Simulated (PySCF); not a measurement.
C₉H₉N.
Cartesian coordinates in Å at the PBE0-D3(BJ)/def2-SVP level; atoms count from 1:
```
atom  x, y, z in Å
C1     0.697    1.697    2.328
C2     0.590    0.964    1.367
C3     0.442    0.083    0.235
C4    -0.892   -0.628    0.156
C5    -2.054    0.131   -0.358
C6    -2.078    1.440   -0.620
C7    -1.117   -1.810    0.970
N8    -0.851   -2.118   -0.212
C9     1.663   -0.659   -0.260
C10    1.112    0.460   -1.072
H11    0.795    2.349    3.176
H12   -2.955   -0.472   -0.518
H13   -2.988    1.916   -0.992
H14   -1.205    2.079   -0.461
H15   -1.354   -2.287    1.924
H16    2.594   -0.502    0.289
H17    1.486   -1.682   -0.605
H18    1.655    1.407   -1.103
H19    0.554    0.212   -1.979
```

Method: PBE0-D3(BJ)/def2-SVP geometry optimisation, gas phase (PySCF 2.14.0).

Take the most abundant isotopes and a rigid rotor. The values belong to one conformer with, in the numbering `[CH:1]#[C:2][C:3]1([C@:4]2([CH:5]=[CH2:6])[CH:7]=[N:8]2)[CH2:9][CH2:10]1`, C2–C3–C4–C5 79°, C3–C4–C5–C6 -8°.

(1) Give the principal moments of inertia and the rotational constants in cm⁻¹.

(2) What kind of rotor is it?

(3) What does the inertial defect say?

(4) Give the other two planar moments, Paa and Pbb, and the rms extents of the mass along the axes.

(5) List the rotational levels J(Ka,Kc) to J = 4 (K).

(6) Which types of transition are allowed, and where do some lines up to J = 4 fall?

(7) Estimate the classical rotational partition function at 10 K, 50 K and 100 K.

## Answers

(1) Ia = 307.12, Ib = 378.60, Ic = 449.80 u·Å²; 505379 MHz·u·Å²/I gives 1646, 1335 and 1124 MHz, that is A = 0.05489, B = 0.04453, C = 0.03748 cm⁻¹.

(2) An asymmetric top; Ray's κ = -0.190.

(3) Not planar: Δ = Ic − Ia − Ib = -235.93 u·Å². For a rigid frame Δ = −2 Σ m c², so Σ m c² = 117.96 u·Å² lies off the ab plane: 22.18 from hydrogen and 95.78 from heavier atoms. The atom farthest from that plane is 2.45 Å away.

(4) Paa = Σ m a² = (Ib + Ic − Ia)/2 = 260.64 and Pbb = Σ m b² = (Ia + Ic − Ib)/2 = 189.16 u·Å². With the mass M = 131.07 u, the rms extents √(P/M) along a, b and c are 1.41, 1.20, 0.95 Å.

(5) Above 0(0,0), as E/k:
J = 1: 1(0,1) 0.118, 1(1,1) 0.133, 1(1,0) 0.143
J = 2: 2(0,2) 0.350, 2(1,2) 0.359, 2(1,1) 0.389, 2(2,1) 0.434, 2(2,0) 0.438
J = 3: 3(0,3) 0.692, 3(1,3) 0.695, 3(1,2) 0.755, 3(2,2) 0.788, 3(2,1) 0.804, 3(3,1) 0.890, 3(3,0) 0.891
J = 4: 4(0,4) 1.140, 4(1,4) 1.142, 4(1,3) 1.237, 4(2,3) 1.257, 4(2,2) 1.296, 4(3,2) 1.367, 4(3,1) 1.373, 4(4,1) 1.502, 4(4,0) 1.503
Those of J = 1 are B + C, A + C and A + B.

(6) The dipole components are |μa| = 0.43 D, |μb| = 0.44 D, |μc| = 1.08 D. Intensities carry the squares of the components, which stand as 0.16 : 0.16 : 1.00 (a : b : c). Some lines, for components of 0.1 D or more:

```json
{"type": "a", "branch": "Q", "J(Ka,Kc)": "2(1,1) ← 2(1,2)", "MHz": "634", "lower level (cm⁻¹)": "0.249"}
{"type": "b", "branch": "Q", "J(Ka,Kc)": "2(2,0) ← 2(1,1)", "MHz": "1009", "lower level (cm⁻¹)": "0.270"}
{"type": "b", "branch": "Q", "J(Ka,Kc)": "4(2,2) ← 4(1,3)", "MHz": "1224", "lower level (cm⁻¹)": "0.860"}
{"type": "a", "branch": "Q", "J(Ka,Kc)": "3(1,2) ← 3(1,3)", "MHz": "1249", "lower level (cm⁻¹)": "0.483"}
{"type": "b", "branch": "Q", "J(Ka,Kc)": "3(1,2) ← 3(0,3)", "MHz": "1324", "lower level (cm⁻¹)": "0.481"}
{"type": "c", "branch": "Q", "J(Ka,Kc)": "4(3,2) ← 4(2,2)", "MHz": "1480", "lower level (cm⁻¹)": "0.901"}
{"type": "b", "branch": "Q", "J(Ka,Kc)": "2(2,1) ← 2(1,2)", "MHz": "1566", "lower level (cm⁻¹)": "0.249"}
{"type": "b", "branch": "Q", "J(Ka,Kc)": "4(3,1) ← 4(2,2)", "MHz": "1601", "lower level (cm⁻¹)": "0.901"}
{"type": "b", "branch": "Q", "J(Ka,Kc)": "3(3,0) ← 3(2,1)", "MHz": "1807", "lower level (cm⁻¹)": "0.559"}
{"type": "b", "branch": "Q", "J(Ka,Kc)": "4(4,0) ← 4(3,1)", "MHz": "2704", "lower level (cm⁻¹)": "0.954"}
{"type": "b", "branch": "R", "J(Ka,Kc)": "1(1,1) ← 0(0,0)", "MHz": "2769", "lower level (cm⁻¹)": "0.000"}
{"type": "b", "branch": "R", "J(Ka,Kc)": "2(0,2) ← 1(1,1)", "MHz": "4529", "lower level (cm⁻¹)": "0.092"}
{"type": "a", "branch": "R", "J(Ka,Kc)": "2(1,1) ← 1(1,0)", "MHz": "5128", "lower level (cm⁻¹)": "0.099"}
{"type": "c", "branch": "R", "J(Ka,Kc)": "2(1,1) ← 1(0,1)", "MHz": "5650", "lower level (cm⁻¹)": "0.082"}
{"type": "b", "branch": "R", "J(Ka,Kc)": "2(2,1) ← 1(1,0)", "MHz": "6060", "lower level (cm⁻¹)": "0.099"}
{"type": "b", "branch": "R", "J(Ka,Kc)": "2(2,0) ← 1(1,1)", "MHz": "6348", "lower level (cm⁻¹)": "0.092"}
{"type": "b", "branch": "R", "J(Ka,Kc)": "3(0,3) ← 2(1,2)", "MHz": "6941", "lower level (cm⁻¹)": "0.249"}
{"type": "a", "branch": "R", "J(Ka,Kc)": "3(2,2) ← 2(2,1)", "MHz": "7375", "lower level (cm⁻¹)": "0.302"}
{"type": "b", "branch": "R", "J(Ka,Kc)": "3(2,2) ← 2(1,1)", "MHz": "8307", "lower level (cm⁻¹)": "0.270"}
{"type": "b", "branch": "R", "J(Ka,Kc)": "4(2,2) ← 3(3,1)", "MHz": "8466", "lower level (cm⁻¹)": "0.618"}
{"type": "c", "branch": "R", "J(Ka,Kc)": "3(2,1) ← 2(1,1)", "MHz": "8642", "lower level (cm⁻¹)": "0.270"}
{"type": "c", "branch": "R", "J(Ka,Kc)": "3(3,0) ← 2(2,0)", "MHz": "9441", "lower level (cm⁻¹)": "0.304"}
{"type": "a", "branch": "R", "J(Ka,Kc)": "4(2,3) ← 3(2,2)", "MHz": "9772", "lower level (cm⁻¹)": "0.548"}
{"type": "b", "branch": "R", "J(Ka,Kc)": "4(2,3) ← 3(1,2)", "MHz": "10448", "lower level (cm⁻¹)": "0.525"}
{"type": "c", "branch": "R", "J(Ka,Kc)": "4(2,2) ← 3(1,2)", "MHz": "11265", "lower level (cm⁻¹)": "0.525"}
```

(7) Point group C1, symmetry number σ = 1; q = (√π/σ)·√((kT/h)³/(ABC)), k/h = 20836.6 MHz/K: 3390 at 10 K, 37900 at 50 K, 107000 at 100 K.

Whether it is a minimum is left open (no frequencies). These are rigid-rotor constants of the computed structure; measured ground-state constants (B0) also hold zero-point vibration. Quadrupole hyperfine structure (14N) is left out.

Run time: the PBE0-D3(BJ)/def2-SVP geometry optimisation behind this (19 atoms in its input) needed 3.4 min of wall time on one thread (processor not recorded).
